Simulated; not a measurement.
Reactions of BCl2I (`ClB(Cl)I`).

Isolated molecules relaxed with PBE0-D4/def2-TZVP; ΔE leaves out vibrations. CBS: MP2 limit from def2 TZ/QZ plus the TZ coupled-cluster correction, frozen cores. This one scheme is used for every species, atoms too. DFT in def2-TZVPP. Open shells (•) are unrestricted, without spin–orbit coupling. Spin–orbit coupling would lower the free atoms: a little for B, Cl; strongly for I. Elements past krypton have def2 core potentials. For I, Se outer-core shells are correlated without core-valence functions, so the limit isn't a true one: a few kJ/mol of doubt a bond, and 10 to 20 or more in all where bonds break to atoms. Scalar relativity is left out up to krypton. One conformer a species, not always the lowest.

```
                                      reaction  CCSD(T)/CBS(def2) (kJ/mol)
                  `ClB(Cl)I` → `Cl[B]Cl`• + I•                         376
                  `ClB(Cl)I` → B• + 2 Cl• + I•                        1222
   `ClB(Cl)I` + `C[SeH]` → `C[Se]B(Cl)Cl` + HI                         -22
        `ClB(Cl)I` + CH₃NH₂ → `CNB(Cl)Cl` + HI                         -83
                `ClB(Cl)I` + H₂ → `ClBCl` + HI                          33
            `ClB(Cl)I` + H–F → `FB(Cl)Cl` + HI                           ?
`ClB(Cl)I` + `O[SiH3]` → `[SiH3]OB(Cl)Cl` + HI                           ?
            `ClB(Cl)I` + H₂S → `SB(Cl)Cl` + HI                         -15
```

(1) Fill in the missing values. (An estimate is asked.)

Largest T1 diagnostic: 0.015, for `Cl[B]Cl`•.

Results:

(1) Computed: `ClB(Cl)I` + H–F → `FB(Cl)Cl` + HI: -73.1 kJ/mol; `ClB(Cl)I` + `O[SiH3]` → `[SiH3]OB(Cl)Cl` + HI: -79.5 kJ/mol.

Wall times of runs on species here (2 to 9 atoms): PBE0-D4/def2-TZVPP single point (15 runs), 0.05 to 3.1 s each; CCSD(T)/def2-TZVPP single point (15 runs), 0.1 s to 2.8 min each; PBE0-D4/def2-TZVP relaxation (15 runs), 0.15 to 78 s each; PBE0-D4/def2-TZVP vibrational analysis (15 runs), 0.15 s to 3.8 min each. They ran on 2 to 4 threads of various AMD EPYC and Arm Neoverse processors (where recorded). Some hosts were shared, so the times are rough. The program was a development build.
